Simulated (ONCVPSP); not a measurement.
# Ti (Z = 22) ONCV: all-electron and pseudo phase curves

* Element: titanium
* Generator: ONCVPSP 4.0.1
* Type: optimised norm-conserving Vanderbilt (ONCV)
* Functional: PBE
* Relativity: fully relativistic
* Frozen core: [Ne] 3s2
* Valence charge: 10
* Reference configuration: 3p6 3d2 4s1 (charge +1)
* Partial waves: 4s: rc 2.65 bohr, ncon 5, nbas 9, qcut 3.2 1/bohr, 2 projectors, debl 3.5 Ha; 3p: rc 1.00 bohr, ncon 4, nbas 7, qcut 6.8 1/bohr, 2 projectors, debl 2.1 Ha; 3d: rc 2.05 bohr, ncon 5, nbas 10, qcut 6.4 1/bohr, 1 projector
* Local potential: polynomial inside 0.90 bohr (lpopt 2, dvloc0 0 Ha)
* Core correction: none

Open shells are filled in proportion to 2j + 1.

The phase is arctan(r·R′/R) of the radial function R(r), unwrapped; energies in Ha, scanned from -3 to 5 Ha. A pole is an energy at which the radial function vanishes at the test radius. The pseudo phase is shifted by a multiple of π to meet the all-electron one at the reference energy, and phase errors are pseudo minus all-electron; the curves can meet again beyond the range given. Levels narrower than the energy grid can be missing from the lists of poles. Where the grid stepped over a known ghost or core level, its pole and its step of π were put in at the level’s energy.

```tsv
channel	radius (bohr)	reference energy (Ha)	poles, all-electron	poles, pseudo	unbroken range about the reference energy with phases within 0.05 rad	phase error 1 Ha above the reference energy (rad)
s	2.69	-0.38	-2.56, 0.76, 4.86	-1.25, 0.74, 4.57	-1.2 to 2.2	-0.004
p3/2	1.02	-1.69	3.57	3.56	the whole range	-0.000
p1/2	1.02	-1.71	3.47	3.46	the whole range	-0.000
d5/2	2.08	-0.42	-0.09, 3.72	-0.07	below 0.4	+0.080
d3/2	2.08	-0.42	-0.09, 3.71	-0.08	below 0.4	+0.080
```

Note: ghosts flagged at negative energy: s at -34.0 eV; no localised positive-energy state flagged. A true bound ghost makes a file unfit for plane-wave use.

Phases in the p3/2 channel:

```
E (Ha)  all-electron  pseudo
 -2.98        -0.341  -0.341
 -2.76        -0.473  -0.473
 -2.54        -0.595  -0.595
 -2.32        -0.705  -0.705
 -2.10        -0.802  -0.802
 -1.88        -0.888  -0.888
 -1.66        -0.963  -0.963
 -1.44        -1.029  -1.029
 -1.22        -1.086  -1.086
 -1.00        -1.137  -1.137
 -0.78        -1.181  -1.181
 -0.56        -1.221  -1.221
 -0.34        -1.256  -1.256
 -0.12        -1.288  -1.288
  0.10        -1.316  -1.316
  0.32        -1.342  -1.342
  0.54        -1.366  -1.366
  0.76        -1.387  -1.387
  0.98        -1.407  -1.407
  1.20        -1.426  -1.426
  1.42        -1.443  -1.443
  1.64        -1.460  -1.460
  1.86        -1.475  -1.475
  2.08        -1.489  -1.489
  2.30        -1.503  -1.503
  2.52        -1.516  -1.516
  2.74        -1.528  -1.528
  2.96        -1.540  -1.540
  3.18        -1.551  -1.552
  3.40        -1.562  -1.563
  3.62        -1.573  -1.574
  3.84        -1.584  -1.584
  4.06        -1.594  -1.595
  4.28        -1.604  -1.605
  4.50        -1.614  -1.615
  4.72        -1.624  -1.625
  4.94        -1.634  -1.635
```

Run time: the ONCVPSP run behind this took 5.3 s of wall time on one thread (processor not recorded).
